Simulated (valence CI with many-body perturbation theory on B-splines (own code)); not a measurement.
**Valence orbitals of Lr⁶²⁺**

Computed by relativistic CI+MBPT: five valence electrons over a frozen Dirac-Fock core [Kr], a basis of 7 s, 7 p, 8 d, 6 f, 4 g, 1 h functions for each j, with the one-electron correlation potential Σ1 (screened to all orders), the two-electron term Σ2, the three-electron term Σ3, Breit, model QED; selected single and double excitations, second order for the rest (own B-spline code, finite nucleus).

No measured spectrum was set against this ion. As an estimate, large intervals hold to a few tenths of a per cent, small ones and those within an open d or f shell to about a per cent. The list stops below the first excitations out of the core. Only levels of the ground parity were solved; by the run's estimate the other parity begins above the list, which can be wrong where configurations are misplaced.

These are the spectroscopic orbitals of the CI (the correlating ones are not listed), shaped by the core and the other valence electrons. h is the expectation value of the core's Dirac-Fock operator, without the valence repulsion; Σ1 is computed up to l = 3 at one energy for each symmetry, that of its lowest orbital but kept below the first core excitation, so for empty shells it is not the orbital's own correlation shift; Breit and QED include the response of the core.

| Orbital | h (hartree) | Σ1 (cm⁻¹) | Breit (cm⁻¹) | QED (cm⁻¹) | ⟨r⟩ (bohr) |
| --- | --- | --- | --- | --- | --- |
| 5s1/2 | -121.33 | -13497 | 23659 | 17271 | 0.4285 |
| 6s1/2 | -79.689 | -5453 | 12498 | 9349 | 0.6522 |
| 7s1/2 | -56.372 | -2869 | 7258 | 5571 | 0.9246 |
| 5p1/2 | -117.85 | -14192 | 35961 | 2952 | 0.4277 |
| 6p1/2 | -77.785 | -5905 | 19460 | 1630 | 0.6547 |
| 7p1/2 | -55.221 | -3150 | 11279 | 982 | 0.9306 |
| 5p3/2 | -108.43 | -10660 | 16793 | 3419 | 0.4678 |
| 6p3/2 | -72.693 | -4742 | 9412 | 1938 | 0.7024 |
| 7p3/2 | -52.154 | -2608 | 6614 | 1185 | 0.9868 |
| 4d3/2 | -170.22 | -26265 | 35700 | -2191 | 0.2601 |
| 5d3/2 | -103.34 | -13008 | 16090 | -764 | 0.4580 |
| 6d3/2 | -69.887 | -6060 | 8805 | -391 | 0.7019 |
| 4d5/2 | -166.19 | -24261 | 22628 | -344 | 0.2680 |
| 5d5/2 | -101.48 | -12588 | 10415 | 40.9 | 0.4674 |
| 6d5/2 | -68.855 | -5806 | 5776 | 45.1 | 0.7132 |
| 4f5/2 | -154.39 | -50725 | 14133 | -2541 | 0.2397 |
| 5f5/2 | -96.27 | -12773 | 6287 | -982 | 0.4478 |
| 4f7/2 | -153.12 | -41110 | 5826 | -1656 | 0.2432 |
| 5f7/2 | -95.659 | -11866 | 2695 | -583 | 0.4515 |
| 5g7/2 | -91.719 |  | 356 | -499 | 0.4120 |
| 5g9/2 | -91.471 |  | -674 | -318 | 0.4140 |

Among the shells of the start configuration 4d5, Σ1 is largest in size for 4d3/2, where it is 0.070 % of h.

Lowest root of each symmetry, sizes in configuration state functions:

| J | Parity | Roots | Reference | Variational | Second order | Change by selected CI (cm⁻¹) | Change by second order (cm⁻¹) |
| --- | --- | --- | --- | --- | --- | --- | --- |
| 1/2 | even | 4 | 77 | 20977 | 181692 | -12132 | -22 |
| 3/2 | even | 6 | 141 | 25564 | 359761 | -10624 | -55 |
| 5/2 | even | 7 | 183 | 25964 | 486325 | -10697 | -62 |
| 7/2 | even | 6 | 192 | 24503 | 456402 | -10376 | -171 |
| 9/2 | even | 5 | 181 | 24432 | 551603 | -10976 | -203 |
| 11/2 | even | 3 | 150 | 25118 | 401304 | -10491 | -67 |
| 13/2 | even | 1 | 112 | 19529 | 323573 | -10400 | -29 |

Timing: the calculation behind this needed 3.5 min of wall time on one thread of Arm Neoverse V1. The host was shared with other jobs, which can slow a run.
